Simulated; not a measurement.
Computed with PBE0-D3(BJ)/def2-TZVP. In this run the bonds changed from the drawn structure O=C[Si]F. No frequencies were computed at this level; a stability line speaks of the orbitals, not of the geometry.

Input:
```yaml
crystal:
  periodic: [false, false, false]
  atoms:
    - { symbol: O, position_ang: [-1.476234, 0.873544, 0.507417] }
    - { symbol: C, position_ang: [-0.629875, 0.128754, 0.081438] }
    - { symbol: Si, position_ang: [1.164885, -0.054655, 0.825707] }
    - { symbol: F, position_ang: [1.825474, -0.402966, -0.638441] }
    - { symbol: H, position_ang: [-0.884252, -0.544678, -0.776122] }
basis:
  gaussian: { orbitals: def2-tzvp }
hamiltonian:
  xc: pbe0
  dispersion: d3bj
relax:
  max_steps: 150
```

Output:

```
[...]
799 factors; their error is unknown
mean field -13687.32529538 eV, -502.9999270030 hartree, gradient 1.3e-5 eV, S^2 0.000000; 0 other end points of the search recorded, 0 dependent functions left out
reference -13687.32531877 eV, -502.9999278626 hartree; 19, 19 occupied and 117, 117 virtual orbitals, 799 factors
relax step   2: F+E_penalty+E_count = -13687.40050488 eV  Δ(F+E_penalty+E_count) = +8.502e-3 eV  max|allowed force component| = 8.947e-1 eV/Å  Δτ_max = 0.0951 Å  (40 SCF iters, rejected (line search))
these checks for a lower state are left out or cut short: starts, cluster_reference, orbital_swaps, neighbouring_geometries, increment
799 factors; their error is unknown
mean field evaluation 32: about -13687.3553 eV, gradient 1.8e-5 eV
mean field -13687.35525056 eV, -503.0010278355 hartree, gradient 6.3e-5 eV, S^2 0.000000; 0 other end points of the search recorded, 0 dependent functions left out
reference -13687.35527396 eV, -503.0010286954 hartree; 19, 19 occupied and 117, 117 virtual orbitals, 799 factors
relax step   3: F+E_penalty+E_count = -13687.43046125 eV  Δ(F+E_penalty+E_count) = -2.145e-2 eV  max|allowed force component| = 4.701e-1 eV/Å  Δτ_max = 0.0463 Å  (36 SCF iters, accepted)
these checks for a lower state are left out or cut short: starts, cluster_reference, orbital_swaps, neighbouring_geometries, increment
799 factors; their error is unknown
mean field -13687.37142607 eV, -503.0016222744 hartree, gradient 1.2e-5 eV, S^2 0.000000; 0 other end points of the search recorded, 0 dependent functions left out
reference -13687.37144957 eV, -503.0016231379 hartree; 19, 19 occupied and 117, 117 virtual orbitals, 799 factors
relax step   4: F+E_penalty+E_count = -13687.44648188 eV  Δ(F+E_penalty+E_count) = -1.602e-2 eV  max|allowed force component| = 2.682e-1 eV/Å  Δτ_max = 0.0382 Å  (34 SCF iters, accepted)
these checks for a lower state are left out or cut short: starts, cluster_reference, orbital_swaps, neighbouring_geometries, increment
799 factors; their error is unknown
mean field -13687.37770429 eV, -503.0018529948 hartree, gradient 2.6e-5 eV, S^2 0.000000; 0 other end points of the search recorded, 0 dependent functions left out
reference -13687.37772778 eV, -503.0018538581 hartree; 19, 19 occupied and 117, 117 virtual orbitals, 799 factors
relax step   5: F+E_penalty+E_count = -13687.45279851 eV  Δ(F+E_penalty+E_count) = -6.317e-3 eV  max|allowed force component| = 1.961e-1 eV/Å  Δτ_max = 0.0208 Å  (35 SCF iters, accepted)
these checks for a lower state are left out or cut short: starts, cluster_reference, orbital_swaps, neighbouring_geometries, increment
799 factors; their error is unknown
mean field -13687.38420618 eV, -503.0020919348 hartree, gradient 1.3e-5 eV, S^2 0.000000; 0 other end points of the search recorded, 0 dependent functions left out
reference -13687.38422977 eV, -503.0020928017 hartree; 19, 19 occupied and 117, 117 virtual orbitals, 799 factors
relax step   6: F+E_penalty+E_count = -13687.45914774 eV  Δ(F+E_penalty+E_count) = -6.349e-3 eV  max|allowed force component| = 2.046e-1 eV/Å  Δτ_max = 0.0447 Å  (34 SCF iters, accepted)
these checks for a lower state are left out or cut short: starts, cluster_reference, orbital_swaps, neighbouring_geometries, increment
799 factors; their error is unknown
mean field -13687.38526540 eV, -503.0021308604 hartree, gradient 9.2e-6 eV, S^2 0.000000; 0 other end points of the search recorded, 0 dependent functions left out
reference -13687.38528896 eV, -503.0021317263 hartree; 19, 19 occupied and 117, 117 virtual orbitals, 799 factors
relax step   7: F+E_penalty+E_count = -13687.46013870 eV  Δ(F+E_penalty+E_count) = -9.910e-4 eV  max|allowed force component| = 4.806e-1 eV/Å  Δτ_max = 0.0524 Å  (35 SCF iters, accepted)
these checks for a lower state are left out or cut short: starts, cluster_reference, orbital_swaps, neighbouring_geometries, increment
799 factors; their error is unknown
mean field evaluation 64: about -13687.3927 eV, gradient 2.9e-1 eV
mean field -13687.39284784 eV, -503.0024095101 hartree, gradient 1.4e-5 eV, S^2 0.000000; 0 other end points of the search recorded, 0 dependent functions left out
reference -13687.39287134 eV, -503.0024103736 hartree; 19, 19 occupied and 117, 117 virtual orbitals, 799 factors
relax step   8: F+E_penalty+E_count = -13687.46777326 eV  Δ(F+E_penalty+E_count) = -7.635e-3 eV  max|allowed force component| = 1.651e-1 eV/Å  Δτ_max = 0.0441 Å  (35 SCF iters, accepted)
these checks for a lower state are left out or cut short: starts, cluster_reference, orbital_swaps, neighbouring_geometries, increment
799 factors; their error is unknown
mean field -13687.37304278 eV, -503.0016816874 hartree, gradient 1.1e-5 eV, S^2 0.000000; 0 other end points of the search recorded, 0 dependent functions left out
reference -13687.37306615 eV, -503.0016825464 hartree; 19, 19 occupied and 117, 117 virtual orbitals, 799 factors
relax step   9: F+E_penalty+E_count = -13687.44792471 eV  Δ(F+E_penalty+E_count) = +1.985e-2 eV  max|allowed force component| = 1.697e0 eV/Å  Δτ_max = 0.1441 Å  (39 SCF iters, rejected (line search))
these checks for a lower state are left out or cut short: starts, cluster_reference, orbital_swaps, neighbouring_geometries, increment
799 factors; their error is unknown
mean field -13687.40023576 eV, -503.0026810113 hartree, gradient 1.1e-5 eV, S^2 0.000000; 0 other end points of the search recorded, 0 dependent functions left out
reference -13687.40025918 eV, -503.0026818717 hartree; 19, 19 occupied and 117, 117 virtual orbitals, 799 factors
relax step  10: F+E_penalty+E_count = -13687.47523607 eV  Δ(F+E_penalty+E_count) = -7.463e-3 eV  max|allowed force component| = 3.398e-1 eV/Å  Δτ_max = 0.0705 Å  (34 SCF iters, accepted)
these checks for a lower state are left out or cut short: starts, cluster_reference, orbital_swaps, neighbouring_geometries, increment
799 factors; their error is unknown
mean field -13687.41238575 eV, -503.0031275149 hartree, gradient 9.4e-6 eV, S^2 0.000000; 0 other end points of the search recorded, 0 dependent functions left out
reference -13687.41240919 eV, -503.0031283762 hartree; 19, 19 occupied and 117, 117 virtual orbitals, 799 factors
relax step  11: F+E_penalty+E_count = -13687.48742170 eV  Δ(F+E_penalty+E_count) = -1.219e-2 eV  max|allowed force component| = 7.671e-1 eV/Å  Δτ_max = 0.0987 Å  (41 SCF iters, accepted)
these checks for a lower state are left out or cut short: starts, cluster_reference, orbital_swaps, neighbouring_geometries, increment
799 factors; their error is unknown
mean field evaluation 96: about -13687.4288 eV, gradient 4.0e-3 eV
mean field -13687.42879835 eV, -503.0037306667 hartree, gradient 1.7e-5 eV, S^2 0.000000; 0 other end points of the search recorded, 0 dependent functions left out
reference -13687.42882186 eV, -503.0037315310 hartree; 19, 19 occupied and 117, 117 virtual orbitals, 799 factors
relax step  12: F+E_penalty+E_count = -13687.50385567 eV  Δ(F+E_penalty+E_count) = -1.643e-2 eV  max|allowed force component| = 5.563e-1 eV/Å  Δτ_max = 0.0537 Å  (33 SCF iters, accepted)
these checks for a lower state are left out or cut short: starts, cluster_reference, orbital_swaps, neighbouring_geometries, increment
799 factors; their error is unknown
mean field -13687.47437092 eV, -503.0054054279 hartree, gradient 1.2e-5 eV, S^2 0.000000; 0 other end points of the search recorded, 0 dependent functions left out
reference -13687.47439432 eV, -503.0054062878 hartree; 19, 19 occupied and 117, 117 virtual orbitals, 799 factors
relax step  13: F+E_penalty+E_count = -13687.54955370 eV  Δ(F+E_penalty+E_count) = -4.570e-2 eV  max|allowed force component| = 1.315e0 eV/Å  Δτ_max = 0.1951 Å  (38 SCF iters, accepted)
these checks for a lower state are left out or cut short: starts, cluster_reference, orbital_swaps, neighbouring_geometries, increment
799 factors; their error is unknown
mean field -13687.52124593 eV, -503.0071280529 hartree, gradient 1.4e-5 eV, S^2 0.000000; 0 other end points of the search recorded, 0 dependent functions left out
reference -13687.52126887 eV, -503.0071288958 hartree; 19, 19 occupied and 117, 117 virtual orbitals, 799 factors
relax step  14: F+E_penalty+E_count = -13687.59495677 eV  Δ(F+E_penalty+E_count) = -4.540e-2 eV  max|allowed force component| = 1.959e0 eV/Å  Δτ_max = 0.1925 Å  (38 SCF iters, accepted)
these checks for a lower state are left out or cut short: starts, cluster_reference, orbital_swaps, neighbouring_geometries, increment
799 factors; their error is unknown
mean field -13687.55596681 eV, -503.0084040214 hartree, gradient 1.4e-5 eV, S^2 0.000000; 0 other end points of the search recorded, 0 dependent functions left out
reference -13687.55598915 eV, -503.0084048427 hartree; 19, 19 occupied and 117, 117 virtual orbitals, 799 factors
relax step  15: F+E_penalty+E_count = -13687.62849167 eV  Δ(F+E_penalty+E_count) = -3.353e-2 eV  max|allowed force component| = 2.054e0 eV/Å  Δτ_max = 0.1924 Å  (38 SCF iters, accepted)
these checks for a lower state are left out or cut short: starts, cluster_reference, orbital_swaps, neighbouring_geometries, increment
799 factors; their error is unknown
mean field evaluation 128: about -13687.6249 eV, gradient 2.6e-5 eV
mean field -13687.62492766 eV, -503.0109382859 hartree, gradient 2.6e-5 eV, S^2 0.000000; 0 other end points of the search recorded, 0 dependent functions left out
reference -13687.62495037 eV, -503.0109391205 hartree; 19, 19 occupied and 117, 117 virtual orbitals, 799 factors
relax step  16: F+E_penalty+E_count = -13687.69738444 eV  Δ(F+E_penalty+E_count) = -6.889e-2 eV  max|allowed force component| = 4.674e-1 eV/Å  Δτ_max = 0.0500 Å  (33 SCF iters, accepted)
these checks for a lower state are left out or cut short: starts, cluster_reference, orbital_swaps, neighbouring_geometries, increment
799 factors; their error is unknown
mean field -13687.64311636 eV, -503.0116067083 hartree, gradient 1.5e-5 eV, S^2 0.000000; 0 other end points of the search recorded, 0 dependent functions left out
reference -13687.64313900 eV, -503.0116075405 hartree; 19, 19 occupied and 117, 117 virtual orbitals, 799 factors
relax step  17: F+E_penalty+E_count = -13687.71546396 eV  Δ(F+E_penalty+E_count) = -1.808e-2 eV  max|allowed force component| = 4.012e-1 eV/Å  Δτ_max = 0.0297 Å  (33 SCF iters, accepted)
these checks for a lower state are left out or cut short: starts, cluster_reference, orbital_swaps, neighbouring_geometries, increment
799 factors; their error is unknown
mean field -13687.64797545 eV, -503.0117852767 hartree, gradient 1.4e-5 eV, S^2 0.000000; 0 other end points of the search recorded, 0 dependent functions left out
reference -13687.64799801 eV, -503.0117861059 hartree; 19, 19 occupied and 117, 117 virtual orbitals, 799 factors
relax step  18: F+E_penalty+E_count = -13687.72025690 eV  Δ(F+E_penalty+E_count) = -4.793e-3 eV  max|allowed force component| = 2.762e-1 eV/Å  Δτ_max = 0.0161 Å  (33 SCF iters, accepted)
these checks for a lower state are left out or cut short: starts, cluster_reference, orbital_swaps, neighbouring_geometries, increment
799 factors; their error is unknown
mean field -13687.64815957 eV, -503.0117920432 hartree, gradient 1.5e-5 eV, S^2 0.000000; 0 other end points of the search recorded, 0 dependent functions left out
reference -13687.64818215 eV, -503.0117928728 hartree; 19, 19 occupied and 117, 117 virtual orbitals, 799 factors
relax step  19: F+E_penalty+E_count = -13687.72038680 eV  Δ(F+E_penalty+E_count) = -1.299e-4 eV  max|allowed force component| = 2.695e-1 eV/Å  Δτ_max = 0.0187 Å  (33 SCF iters, accepted)
these checks for a lower state are left out or cut short: starts, cluster_reference, orbital_swaps, neighbouring_geometries, increment
799 factors; their error is unknown
mean field -13687.64950521 eV, -503.0118414943 hartree, gradient 1.5e-5 eV, S^2 0.000000; 0 other end points of the search recorded, 0 dependent functions left out
reference -13687.64952775 eV, -503.0118423227 hartree; 19, 19 occupied and 117, 117 virtual orbitals, 799 factors
relax step  20: F+E_penalty+E_count = -13687.72172591 eV  Δ(F+E_penalty+E_count) = -1.339e-3 eV  max|allowed force component| = 5.143e-2 eV/Å  Δτ_max = 0.0106 Å  (34 SCF iters, accepted)
these checks for a lower state are left out or cut short: starts, cluster_reference, orbital_swaps, neighbouring_geometries, increment
799 factors; their error is unknown
mean field evaluation 160: about -13687.6495 eV, gradient 3.4e-1 eV
mean field -13687.64959488 eV, -503.0118447898 hartree, gradient 1.5e-5 eV, S^2 0.000000; 0 other end points of the search recorded, 0 dependent functions left out
reference -13687.64961742 eV, -503.0118456182 hartree; 19, 19 occupied and 117, 117 virtual orbitals, 799 factors
relax step  21: F+E_penalty+E_count = -13687.72180127 eV  Δ(F+E_penalty+E_count) = -7.536e-5 eV  max|allowed force component| = 7.981e-3 eV/Å  Δτ_max = 0.0021 Å  (35 SCF iters, accepted)
799 factors; their error is unknown
mean field -13687.64959488 eV, -503.0118447898 hartree, gradient 1.5e-5 eV, S^2 0.000000; 1 other end points of the search recorded, 0 dependent functions left out
reference -13687.64961742 eV, -503.0118456182 hartree; 19, 19 occupied and 117, 117 virtual orbitals, 799 factors
Total energy: -13687.72182381 eV, -503.0144991539 hartree
Atom 0 at    -0.628506     0.905009     0.312479 Å, force     0.002420    -0.005662    -0.004787 eV/Å
Atom 1 at    -0.689057    -0.269793    -0.076483 Å, force    -0.006250     0.002296     0.006693 eV/Å
Atom 2 at     0.966198    -0.185162     0.873391 Å, force    -0.000393    -0.002085     0.007981 eV/Å
Atom 3 at     1.896254     0.139393    -0.418419 Å, force     0.006864     0.004336    -0.006260 eV/Å
Atom 4 at    -1.544890    -0.589448    -0.690969 Å, force    -0.002640     0.001115    -0.003628 eV/Å
Dipole moment:    -0.418743    -0.253063    -0.082495 e Å
```

Cost: about 70 core-seconds (a rough figure).
